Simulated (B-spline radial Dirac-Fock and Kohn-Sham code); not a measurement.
Method: multi-electron Dirac-Fock with separately optimised hole states, Breit and Lamb-shift corrections added in first order. Computed with a radial B-spline solver. Electron correlation is not included.

Question: An atom or ion in its tabulated ground configuration has these computed binding energies (the last is its least bound level). Which is it?

| level | binding energy (eV) |
| --- | --- |
| 2p3/2 | 18036.6 |
| 3p1/2 | 6548.4 |
| 3d5/2 | 5042.2 |
| 4p1/2 | 2720.7 |
| 4d3/2 | 2230.3 |
| 4d5/2 | 2183.9 |
| 4f | 1884.7 |

Answer: Th⁴¹⁺: Z = 90 with 49 electrons, [Kr] 4d10 4f3.

Question: An atom or ion in its tabulated ground configuration has these computed binding energies (the last is its least bound level). Which is it?

```
level  binding energy (eV)
   1s              22464.3
2p1/2               3308.7
2p3/2               3179.4
3p1/2                809.4
3p3/2                786.3
3d3/2                608.4
   4s                348.1
```

Answer: Ru¹⁴⁺: Z = 44 with 30 electrons, [Ar] 3d10 4s2. The hydrogen-like estimate √(E/Ry) = 40.6 for the K level lies 3.4 below Z (screening lowers it, relativity raises it); the outermost level, at 348.1 eV, fixes the charge.
